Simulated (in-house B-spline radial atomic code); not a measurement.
# PBE excitations of At⁵⁺

Method: PBE. Computed with a B-spline radial code for spherical atoms: linear response of the closed shell [Xe] 4f14 5d10 6s2 with the functional's adiabatic kernel; scalar-relativistic (spin-free one-electron X2C), finite nucleus, no spin-orbit coupling, no double excitations, S, P, D and F terms only; shells from n = 4 respond. Only terms of natural parity with L up to 3 were computed.

Spin-orbit coupling is strong here, so these LS terms don't match observed levels.

Command:
```bash
python run_td.py task.json out
```
Settings (radii: box in bohr, nucleus in fm):
```
Z                        85
electrons                80
configuration            [Xe] 4f14 5d10 6s2
hamiltonian              x2c
method                   pbe,pbe
box_radius               16.35
rms_radius               5.53912
intervals                70
```

Time taken, with all properties: 2.5 s on 1 thread of Intel(R) Xeon(R) Platinum 8559C (Emerald Rapids), with other jobs on the host.

The lowest states, in the order of their Tamm-Dancoff energies; the method's threshold (minus the highest occupied level) is 68.78 eV. Labels give the largest channel, * marks a mixed state, and oscillator strengths are full-response dipole values. Semilocal kernels can invert the small singlet-triplet splittings of Rydberg terms. Energies in eV:

| state | full response | Tamm-Dancoff | oscillator strength |
| --- | --- | --- | --- |
| 6s → 6p 3P | 15.309 | 15.373 | - |
| 6s → 6p 1P | 18.669 | 19.175 | 1.67 |
| 6s → 6d 3D | ? | ? | - |
| 6s → 6d 1D | ? | ? | - |
| 6s → 5f 3F | 34.89 | 34.94 | - |
| 6s → 5f 1F | 36.14 | 36.15 | - |
| 6s → 7s 3S | 36.63 | 36.64 | - |
| 6s → 7s 1S | 37.40 | 37.44 | - |
| 5d → 6p 3P | 40.55 | 40.58 | - |
| 5d → 6p 3F | 40.81 | 40.82 | - |
| 5d → 6p 1F | 41.28 | 41.29 | - |
| 5d → 6p 1P* | 42.31 | 42.38 | 1.14 |
| 6s → 7p 3P | 42.57 | 42.58 | - |
| 6s → 7p 1P* | 43.05 | 43.14 | 0.115 |
| 6s → 7d 3D | 49.97 | 49.97 | - |
| 6s → 6f 3F | 50.14 | 50.14 | - |
| 6s → 7d 1D | 50.18 | 50.19 | - |
| 6s → 6f 1F | 50.29 | 50.30 | - |
| 6s → 8s 3S | 50.62 | 50.62 | - |
| 6s → 8s 1S | 50.81 | 50.81 | - |

Where does 6s → 6d 1D lie?

At 34.88 eV in full response, 34.90 eV in Tamm-Dancoff.

Where does 6s → 6d 3D lie?

At 34.09 eV in full response, 34.10 eV in Tamm-Dancoff.

How large is the singlet-triplet splitting of 6s → 6p (P terms) in Tamm-Dancoff?

3.8 eV, from the unrounded values.

What polarisabilities and dispersion coefficient does the method give?

Dipole 5.755 bohr³, quadrupole 11.11 bohr⁵, C6 28.75 hartree·bohr⁶ for two such species.
